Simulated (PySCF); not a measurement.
Intended: H₃AlO₃ (SMILES [OH][Al]([OH])[OH]), singlet, at a GFN2-xTB geometry (such geometries of metal compounds can be far from the true shape), CASSCF(10,8)/6-31G (PySCF).

PySCF was given this input:
```python
from pyscf import gto, scf, mcscf
import numpy

mol = gto.M(
    atom='''
Al   -0.00000000   -0.00000000   -0.00000000
O    -1.09035774   -1.24806462    0.08190014
H    -1.93768983   -1.43260075   -0.29853399
O    -0.32826587    1.32818670   -0.93883680
H     0.11603661    2.13910912   -1.14317847
O     1.41862361   -0.08012208    0.85693665
H     1.82165322   -0.70650837    1.44171246
''',
    basis='6-31g',
    verbose=4,
)

mf = scf.RHF(mol)
mf.kernel()
mc = mcscf.CASSCF(mf, 47, 10)
mc.fix_spin_(ss=0.0)
mc.kernel()
occ = numpy.linalg.eigvalsh(mc.fcisolver.make_rdm1(mc.ci, mc.ncas, mc.nelecas))[::-1]
ss = mc.fcisolver.spin_square(mc.ci, mc.ncas, mc.nelecas)[0]
print('natural occupations', occ.round(4), ' <S^2>', round(ss, 4))
```

Output, abridged:

```
basis = 6-31g
ecp = {}

******** <class 'pyscf.scf.hf.RHF'> ********
method = RHF
initial guess = minao
damping factor = 0
level_shift factor = 0
DIIS = <class 'pyscf.scf.diis.CDIIS'>
diis_start_cycle = 1
diis_space = 8
diis_damp = 0
SCF conv_tol = 1e-09
SCF conv_tol_grad = None
SCF max_cycles = 50
direct_scf = True
direct_scf_tol = 1e-13
Set gradient conv threshold to 3.16228e-05
Initial guess from minao.
init E= -468.446398763426
  HOMO = -0.506786940574451  LUMO = -0.0422564074880449  gap/eV = 12.64052
cycle= 1 E= -468.180282005926  delta_E= 0.266  |g|= 0.795  |ddm|= 2.33
  HOMO = -0.39775286147095  LUMO = 0.11949766787779  gap/eV = 14.07510
cycle= 2 E= -468.264207984969  delta_E= -0.0839  |g|= 0.465  |ddm|= 0.784
  HOMO = -0.493263371891097  LUMO = 0.101198257899865  gap/eV = 16.17612
cycle= 3 E= -468.303618868237  delta_E= -0.0394  |g|= 0.0343  |ddm|= 0.288
  HOMO = -0.487972582788582  LUMO = 0.1024565796811  gap/eV = 16.06640
cycle= 4 E= -468.304060062515  delta_E= -0.000441  |g|= 0.00384  |ddm|= 0.0535
  HOMO = -0.487670423436944  LUMO = 0.102372642868736  gap/eV = 16.05589
cycle= 5 E= -468.304073574082  delta_E= -1.35e-05  |g|= 0.00106  |ddm|= 0.0105
  HOMO = -0.487672509239442  LUMO = 0.102286279509374  gap/eV = 16.05360
cycle= 6 E= -468.304074773315  delta_E= -1.2e-06  |g|= 0.000199  |ddm|= 0.00341
  HOMO = -0.487654344018639  LUMO = 0.102280175932484  gap/eV = 16.05294
cycle= 7 E= -468.304074807035  delta_E= -3.37e-08  |g|= 3.38e-05  |ddm|= 0.000613
  HOMO = -0.487647359272699  LUMO = 0.102284567987317  gap/eV = 16.05287
cycle= 8 E= -468.304074807673  delta_E= -6.38e-10  |g|= 4.49e-06  |ddm|= 7.55e-05
  HOMO = -0.48764742880086  LUMO = 0.102284399970594  gap/eV = 16.05286
Extra cycle  E= -468.304074807684  delta_E= -1.17e-11  |g|= 1.94e-06  |ddm|= 6.76e-06
converged SCF energy = -468.304074807684
Traceback (most recent call last):
  File "input.py", line 22, in <module>
  File "site-packages/pyscf/mcscf/mc1step.py", line 870, in kernel
  File "site-packages/pyscf/mcscf/casci.py", line 878, in check_sanity
AssertionError
```

Question: Why isn't this the intended calculation, and what should change?

Answer: The active space reaches past the basis. The run stops with an error: `AssertionError`. Mend: 8 orbitals.
```diff
 mf.kernel()
-mc = mcscf.CASSCF(mf, 47, 10)
+mc = mcscf.CASSCF(mf, 8, 10)
 mc.fix_spin_(ss=0.0)
```
The mended run converges to -468.39278 Eh.
